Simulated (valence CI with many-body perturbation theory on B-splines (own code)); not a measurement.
**E1 transitions of Hs LXXVI**

Computed by valence CI with perturbative core correlation (CI+MBPT): five valence electrons over a frozen Dirac-Fock core [Ar] 3d10, a basis of 9 s, 9 p, 8 d, 6 f, 3 g, 1 h functions for each j, with the one-electron correlation potential Σ1 (screened to all orders), the two-electron term Σ2, the three-electron term Σ3, Breit, model QED; selected single and double excitations, second order for the rest (own B-spline code, finite nucleus).

No measured spectrum was set against this ion. As an estimate, large intervals hold to a few tenths of a per cent, small ones and those within an open d or f shell to about a per cent. Among the levels kept, up to 560 cm⁻¹ of a level comes from second order outside the variational space, and about a tenth of that is noise between levels of different J, which matters for small intervals.

Lines 1 to 50 of 238 in falling wavelength, among levels below 112.47 Ry, chosen from the strongest by gf and those to the six lowest levels. Wavelengths and rates use the calculated energies. Electric multipoles are in the length gauge, E1 and E2 with the static RPA response of the core. Weak lines are less certain than strong ones. Lines between different terms over intervals too small for the method are left out, as are lines whose strength nearly cancels. The highest levels of a list are the least certain.

Levels are named by their leading jj configuration (3d3/2^4 stands for four electrons in 3d with j = 3/2), which in mixed levels can hold well under half, so a name can repeat and another be missing. Letters in brackets count levels of one name in rising energy.

```
λ vac (nm)                               Upper                               Lower   A (s⁻¹)  S (a.u.)
     7.695  (4s 4p1/2^2 4p3/2 4d3/2) J=5/2 [a]  (4s^2 4p1/2 4p3/2 4d3/2) J=3/2 [b]  9.93e+09  1.34e-02
     7.454          (4s 4p1/2^2 4d3/2^2) J=5/2          (4s^2 4p1/2 4d3/2^2) J=3/2  2.52e+10  3.08e-02
     7.082      (4s 4p1/2^2 4p3/2 4d3/2) J=7/2  (4s^2 4p1/2 4p3/2 4d3/2) J=5/2 [b]  2.64e+10  3.71e-02
     6.699  (4s 4p1/2^2 4p3/2 4d3/2) J=3/2 [b]  (4s^2 4p1/2 4p3/2 4d3/2) J=1/2 [b]  1.03e+10  6.13e-03
     6.659  (4s 4p1/2^2 4p3/2 4d3/2) J=3/2 [b]  (4s^2 4p1/2 4p3/2 4d3/2) J=3/2 [b]  2.31e+10  1.35e-02
     6.593      (4s 4p1/2^2 4p3/2 4d5/2) J=9/2      (4s^2 4p1/2 4p3/2 4d5/2) J=9/2  2.88e+10  4.08e-02
     6.580  (4s 4p1/2^2 4p3/2 4d5/2) J=7/2 [a]  (4s^2 4p1/2 4p3/2 4d5/2) J=7/2 [b]  1.76e+10  1.99e-02
     6.486  (4s 4p1/2^2 4p3/2 4d3/2) J=5/2 [a]      (4s^2 4p1/2 4p3/2 4d3/2) J=7/2  8.49e+09  6.86e-03
     6.465  (4s 4p1/2^2 4p3/2 4d5/2) J=7/2 [a]  (4s^2 4p1/2 4p3/2 4d5/2) J=5/2 [b]  2.45e+10  2.62e-02
     6.464          (4s 4p1/2^2 4p3/2^2) J=5/2          (4s^2 4p1/2 4p3/2^2) J=5/2  3.06e+10  2.45e-02
     6.393  (4s 4p1/2^2 4p3/2 4d3/2) J=1/2 [b]  (4s^2 4p1/2 4p3/2 4d3/2) J=1/2 [b]  3.19e+10  8.22e-03
     6.312          (4s 4p1/2^2 4d3/2^2) J=3/2          (4s^2 4p1/2 4d3/2^2) J=5/2  6.62e+10  3.29e-02
     6.263      (4s 4p1/2^2 4p3/2 4d5/2) J=9/2  (4s^2 4p1/2 4p3/2 4d5/2) J=7/2 [a]  5.16e+10  6.26e-02
     6.262  (4s 4p1/2^2 4p3/2 4d3/2) J=5/2 [b]  (4s^2 4p1/2 4p3/2 4d3/2) J=5/2 [b]  2.43e+10  1.77e-02
     6.241  (4s 4p1/2^2 4p3/2 4d3/2) J=5/2 [a]  (4s^2 4p1/2 4p3/2 4d3/2) J=3/2 [a]  1.28e+10  9.24e-03
     6.236  (4s 4p1/2^2 4p3/2 4d5/2) J=5/2 [a]  (4s^2 4p1/2 4p3/2 4d5/2) J=5/2 [a]  4.04e+10  2.90e-02
     6.226  (4s 4p1/2^2 4p3/2 4d5/2) J=7/2 [b]  (4s^2 4p1/2 4p3/2 4d5/2) J=7/2 [b]  1.49e+10  1.42e-02
     6.214  (4s 4p1/2^2 4p3/2 4d3/2) J=3/2 [a]  (4s^2 4p1/2 4p3/2 4d3/2) J=3/2 [a]  3.11e+10  1.47e-02
     6.192  (4s 4p1/2^2 4p3/2 4d3/2) J=1/2 [a]  (4s^2 4p1/2 4p3/2 4d3/2) J=1/2 [a]  4.81e+10  1.13e-02
     6.183  (4s 4p1/2^2 4p3/2 4d3/2) J=5/2 [a]  (4s^2 4p1/2 4p3/2 4d3/2) J=5/2 [a]  4.07e+10  2.85e-02
     6.177      (4s 4p1/2^2 4p3/2 4d3/2) J=7/2      (4s^2 4p1/2 4p3/2 4d3/2) J=7/2  4.24e+10  3.95e-02
     6.157  (4s 4p1/2^2 4p3/2 4d3/2) J=3/2 [a]  (4s^2 4p1/2 4p3/2 4d3/2) J=5/2 [a]  3.44e+10  1.59e-02
     6.157          (4s 4p1/2^2 4p3/2^2) J=5/2          (4s^2 4p1/2 4p3/2^2) J=3/2  4.64e+10  3.21e-02
     6.135  (4s 4p1/2^2 4p3/2 4d5/2) J=5/2 [a]  (4s^2 4p1/2 4p3/2 4d5/2) J=3/2 [a]  5.14e+10  3.51e-02
     6.123  (4s 4p1/2^2 4p3/2 4d5/2) J=7/2 [b]  (4s^2 4p1/2 4p3/2 4d5/2) J=5/2 [b]  2.44e+10  2.22e-02
     6.061      (4s 4p1/2^2 4p3/2 4d5/2) J=1/2  (4s^2 4p1/2 4p3/2 4d5/2) J=3/2 [b]  8.71e+10  1.92e-02
     6.020          (4s 4p1/2^2 4d3/2^2) J=5/2          (4s^2 4p1/2 4d3/2^2) J=5/2  5.98e+10  3.86e-02
     6.014  (4s 4p1/2^2 4p3/2 4d5/2) J=3/2 [b]      (4s^2 4p1/2 4p3/2 4d5/2) J=1/2  4.45e+10  1.91e-02
     5.986          (4s 4p1/2^2 4p3/2^2) J=1/2          (4s^2 4p1/2 4p3/2^2) J=1/2  1.04e+11  2.21e-02
     5.961  (4s 4p1/2^2 4p3/2 4d5/2) J=3/2 [b]  (4s^2 4p1/2 4p3/2 4d5/2) J=3/2 [b]  6.03e+10  2.52e-02
     5.918  (4s 4p1/2^2 4p3/2 4d5/2) J=3/2 [a]  (4s^2 4p1/2 4p3/2 4d5/2) J=5/2 [a]  7.78e+10  3.18e-02
     5.902      (4s 4p1/2^2 4p3/2 4d3/2) J=7/2  (4s^2 4p1/2 4p3/2 4d3/2) J=5/2 [a]  9.23e+09  7.49e-03
     5.833  (4s 4p1/2^2 4p3/2 4d5/2) J=7/2 [a]      (4s^2 4p1/2 4p3/2 4d5/2) J=9/2  3.56e+10  2.79e-02
     5.826  (4s 4p1/2^2 4p3/2 4d5/2) J=3/2 [a]  (4s^2 4p1/2 4p3/2 4d5/2) J=3/2 [a]  2.12e+10  8.28e-03
     5.737          (4s 4p1/2^2 4p3/2^2) J=5/2          (4s^2 4p1/2^2 4f5/2) J=5/2  2.05e+09  1.14e-03
     5.723  (4s 4p1/2^2 4p3/2 4d5/2) J=5/2 [b]  (4s^2 4p1/2 4p3/2 4d5/2) J=7/2 [b]  1.04e+11  5.80e-02
     5.648          (4s 4p1/2^2 4p3/2^2) J=3/2          (4s^2 4p1/2 4p3/2^2) J=5/2  1.13e+11  4.01e-02
     5.636  (4s 4p1/2^2 4p3/2 4d5/2) J=5/2 [b]  (4s^2 4p1/2 4p3/2 4d5/2) J=5/2 [b]  3.71e+10  1.97e-02
     5.574  (4s 4p1/2^2 4p3/2 4d5/2) J=7/2 [a]  (4s^2 4p1/2 4p3/2 4d5/2) J=7/2 [a]  1.67e+10  1.14e-02
     5.554  (4s 4p1/2^2 4p3/2 4d5/2) J=7/2 [b]      (4s^2 4p1/2 4p3/2 4d5/2) J=9/2  7.51e+10  5.08e-02
     5.544  (4s 4p1/2^2 4p3/2 4d3/2) J=5/2 [b]      (4s^2 4p1/2 4p3/2 4d3/2) J=7/2  1.13e+11  5.70e-02
     5.542  (4s 4p1/2^2 4p3/2 4d3/2) J=3/2 [b]  (4s^2 4p1/2 4p3/2 4d3/2) J=1/2 [a]  1.98e+10  6.64e-03
     5.496  (4s 4p1/2^2 4p3/2 4d3/2) J=3/2 [b]  (4s^2 4p1/2 4p3/2 4d3/2) J=5/2 [a]  6.26e+10  2.05e-02
     5.449          (4s 4p1/2^2 4p3/2^2) J=1/2          (4s^2 4p1/2 4p3/2^2) J=3/2  7.45e+08  1.19e-04
     5.412          (4s 4p1/2^2 4p3/2^2) J=3/2          (4s^2 4p1/2 4p3/2^2) J=3/2  4.01e+10  1.26e-02
     5.374  (4s 4p1/2^2 4p3/2 4d5/2) J=3/2 [b]  (4s^2 4p1/2 4p3/2 4d5/2) J=5/2 [a]  2.31e+10  7.07e-03
     5.330  (4s 4p1/2^2 4p3/2 4d3/2) J=1/2 [b]  (4s^2 4p1/2 4p3/2 4d3/2) J=3/2 [a]  9.16e+10  1.37e-02
     5.318  (4s 4p1/2^2 4p3/2 4d5/2) J=7/2 [b]  (4s^2 4p1/2 4p3/2 4d5/2) J=7/2 [a]  3.55e+10  2.11e-02
     5.085          (4s 4p1/2^2 4p3/2^2) J=3/2          (4s^2 4p1/2^2 4f5/2) J=5/2  6.06e+09  1.57e-03
     4.933          (4s 4p1/2^2 4d3/2^2) J=3/2  (4s 4p1/2^2 4p3/2 4d3/2) J=1/2 [b]  2.21e+10  5.24e-03
```

Cost: the run behind this took 4.3 min of wall time on one thread of Arm Neoverse V1. The host was shared with other jobs, which can slow a run.
